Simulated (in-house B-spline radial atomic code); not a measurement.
RPA and G0W0 for Lr+, [Rn] 5f14 7s2, as one setting changes: the highest l of the empty states. Start: PBE0. A dash marks a level of low quasi-particle weight. Computed with a B-spline radial code for spherical atoms: all electrons, scalar-relativistic (spin-free one-electron X2C), finite nucleus, each spin shell either full or empty, empty states to the listed l with an (l + 1/2)⁻⁴ tail; G0W0 by contour deformation at full frequency.

Without the two-electron picture change, the correlation of inner shells comes somewhat too large for so heavy an element.

| highest l of the empty states | RPA summed (Eh) | RPA extrapolated (Eh) | G0W0 level (eV) |
| --- | --- | --- | --- |
| 5 | -8.225 | -9.885 | 7s -14.713 |
| 6 | ? | ? | ? |
| 7 | -9.1853 | -9.8735 | 7s -14.698 |
| 8 | ? | ? | ? |
| 9 | -9.4971 | -9.8107 | 7s -14.692 |
| 10 | -9.5692 | -9.7877 | 7s -14.691 |
| 11 | -9.6152 | -9.77 | 7s -14.690 |

(1) What belongs in the row for 6?

(2) What belongs in the row for 8?

## Answers

(1) RPA summed (Eh): -8.8486; RPA extrapolated (Eh): -9.9195; G0W0 level (eV): 7s -14.694.

(2) RPA summed (Eh): -9.381; RPA extrapolated (Eh): -9.8451; G0W0 level (eV): 7s -14.694.

Cost: 7 timed runs behind this took 7.2 to 14 s of wall time each (median 10 s), on one thread (processor not recorded).
